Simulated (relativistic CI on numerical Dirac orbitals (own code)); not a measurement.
# Line list: Forbidden lines, Fr13+

Computed by Dirac-Coulomb-Breit CI, separate exchange-only KLI orbitals for each configuration, QED by a radiative potential, unscaled Slater integrals (own radial code, finite nucleus).

CI space (outside the closed core [Kr] 4d10 4f14): 5s2 5p6 5d6, 5s2 5p6 5d5 5f, 5s2 5p5 5d7, 5s2 5p6 5d5 6s, 5s2 5p4 5d8, 5s2 5p6 5d5 6p, 5s2 5p6 5d4 6s2, 5s2 5p6 5d5 5g, 5s 5p6 5d7, 5s2 5p6 5d4 6s 6p, 5s2 5p6 5d5 6d, 5s2 5p6 5d5 7s, 5s2 5p5 5d6 6s, 5p6 5d8, 5s 5p6 5d5 6s2, 5s 5p6 5d6 6s. Levels of other configurations are missing.

```
λ vac (nm)                  Lower                  Upper  Type   A (s⁻¹)  E lower (cm⁻¹)  E upper (cm⁻¹)
    112.96   5s2 5p6 5d6 5D_4 [1]  5s2 5p6 5d6 3F_3 [16]    M1  3.76e+02             0.0         88527.3
    127.16   5s2 5p6 5d6 3P_2 [2]  5s2 5p6 5d6 3F_3 [16]    M1  3.32e+02          9885.9         88527.3
    151.87   5s2 5p6 5d6 5D_3 [4]  5s2 5p6 5d6 3D_3 [19]    M1  1.46e+03         35029.4        100877.2
    155.81   5s2 5p6 5d6 5D_4 [1]  5s2 5p6 5d6 3F_3 [10]    M1  8.18e+02             0.0         64180.3
    174.05   5s2 5p6 5d6 5D_4 [6]  5s2 5p6 5d6 3D_3 [19]    M1  1.06e+03         43423.5        100877.2
    177.97   5s2 5p6 5d6 5D_4 [1]   5s2 5p6 5d6 3G_5 [7]    M1  3.31e+02             0.0         56187.9
    183.58   5s2 5p6 5d6 3G_5 [7]  5s2 5p6 5d6 1I_6 [22]    M1  3.95e+02         56187.9        110659.7
    189.66   5s2 5p6 5d6 3H_6 [8]  5s2 5p6 5d6 1I_6 [22]    M1  8.89e+02         57932.6        110659.7
    191.03   5s2 5p6 5d6 3P_2 [2]   5s2 5p6 5d6 3F_2 [9]    M1  1.19e+03          9885.9         62234.1
    192.04   5s2 5p6 5d6 5D_4 [6]  5s2 5p6 5d6 3F_4 [18]    M1  2.66e+03         43423.5         95496.7
    196.55   5s2 5p6 5d6 5D_3 [4]  5s2 5p6 5d6 3P_2 [15]    M1  1.60e+03         35029.4         85907.4
    210.22   5s2 5p6 5d6 5D_1 [5]  5s2 5p6 5d6 1S_0 [17]    M1  4.00e+03         40960.9         88529.3
    216.71   5s2 5p6 5d6 3G_5 [7]  5s2 5p6 5d6 3H_5 [20]    M1  5.35e+02         56187.9        102332.5
    224.97  5s2 5p6 5d6 3F_3 [10]  5s2 5p6 5d6 3G_3 [21]    M1  8.70e+02         64180.3        108631.0
    225.23   5s2 5p6 5d6 3H_6 [8]  5s2 5p6 5d6 3H_5 [20]    M1  9.97e+02         57932.6        102332.5
    230.29   5s2 5p6 5d6 5D_4 [1]   5s2 5p6 5d6 5D_4 [6]    M1  1.57e+03             0.0         43423.5
    243.48   5s2 5p6 5d6 5D_3 [4]  5s2 5p6 5d6 5D_2 [11]    M1  1.64e+03         35029.4         76100.7
    254.40   5s2 5p6 5d6 3G_5 [7]  5s2 5p6 5d6 3F_4 [18]    M1  5.36e+02         56187.9         95496.7
    285.47   5s2 5p6 5d6 5D_4 [1]   5s2 5p6 5d6 5D_3 [4]    M1  1.05e+03             0.0         35029.4
    321.80   5s2 5p6 5d6 3P_2 [2]   5s2 5p6 5d6 5D_1 [5]    M1  1.15e+03          9885.9         40960.9
```

Terms are leading LS components. Brackets give the number of a level in order of energy, since labels repeat. The list gives strong lines, with weight on those to low levels, among the lowest 200 of 2832 levels, so that lines to higher ones, which can be the strongest, are missing. Levels whose partners in the same complex of configurations lie outside the list can be far off, and so can their lines. Rates are taken at the computed energies, electric ones in the length gauge.

At this charge energies of transitions that change n are usually good to better than 1 %, and those within a shell (Δn = 0) to a few per cent. Terms inside the open d or f shell come out 10 to 20 % too wide with unscaled integrals. Levels and lines within the n = 5 or 6 shells can be off by up to 10 % or somewhat more, and those that change n by about 2 %, since core polarisation is missing.

LS names give the leading component of a level, which can be under half, so a name can repeat, a term be missing and a line seem to break the LS rules.

Run time: the calculation behind this took 3.9 s of wall time on one thread (processor not recorded).
